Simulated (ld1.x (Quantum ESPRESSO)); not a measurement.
**Cutoff test, radon, TM semilocal**

| Item | Value |
| --- | --- |
| Element | Rn |
| Generator | ld1.x (Quantum ESPRESSO) 7.5 |
| Type | norm-conserving Troullier–Martins (semilocal form) |
| Functional | LDA (PZ) |
| Relativity | scalar-relativistic |
| Frozen core | [Xe] 4f14 5d10 |
| Valence charge | 8 |
| Reference configuration | 6s2 6p5.5 (charge +0.5) |
| Partial waves | 6s (bound): rc 1.28 bohr; 6p (bound): rc 2.20 bohr |
| Local potential | the p channel |
| Core correction | Bessel-smoothed model core inside 1.30 bohr |

The pseudo-atom Hamiltonian at the reference potential is diagonalised in spherical Bessel functions j_l(qr) that vanish at 20 bohr, with q² up to the cutoff. All-electron valence levels (Ry): 6s -1.9484, 6p -0.8757.

How do the lowest levels (Ry) of each channel move with the cutoff, and are there ghosts?

| cutoff (Ry) | s #1 | s #2 | p #1 | Σ f·Δε (mRy) |
| --- | --- | --- | --- | --- |
| 8 | -1.5891 | -0.1795 | -0.8398 | 916.0 |
| 18 | -1.7164 | -0.1945 | -0.8741 | 472.4 |
| 30 | -1.8051 | -0.2042 | -0.8751 | 289.4 |
| 50 | -1.9297 | -0.2387 | -0.8757 | 37.4 |
| 80 | -1.9326 | -0.3102 | -0.8757 | 31.5 |
| 120 | -1.9409 | -0.3749 | -0.8757 | 14.9 |
| 180 | -1.9460 | -0.3805 | -0.8757 | 4.6 |
| 300 | -1.9482 | -0.3835 | -0.8757 | 0.3 |
| 400 | -1.9483 | -0.3836 | -0.8757 | 0.0 |

Result: no extra level below or beside the all-electron valence levels (s, p tested); the semilocal form is local in each channel, so this says nothing of the separable form that plane-wave codes build from it; 10 mRy is reached at 140 Ry and 1 mRy at 230 Ry.

The calculation behind this needed 1.8 s (wall time) on one thread (processor not recorded).
